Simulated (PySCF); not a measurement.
These are PBE-D3(BJ)/def2-TZVP // B3LYP-D3(BJ)/def2-TZVP run with PySCF values and carry that method's errors. All species are isolated molecules in the gas phase. One relaxed conformer stands for a flexible species; it need not be the lowest. 

Reference species (SMILES): `C=C=NC` (neutral, multiplicity 1).

```
Property          Value
-------------  --------
HOMO           -5.42 eV
HOMO–LUMO gap   4.52 eV
LUMO           -0.90 eV
```

Changed species: `C#CCN`.

Give the shifts of the HOMO, HOMO–LUMO gap and LUMO.

the HOMO decreases by 0.20 eV, to -5.62 eV; the HOMO–LUMO gap goes up by 0.74 eV, to 5.26 eV; the LUMO increases by 0.54 eV, to -0.36 eV.
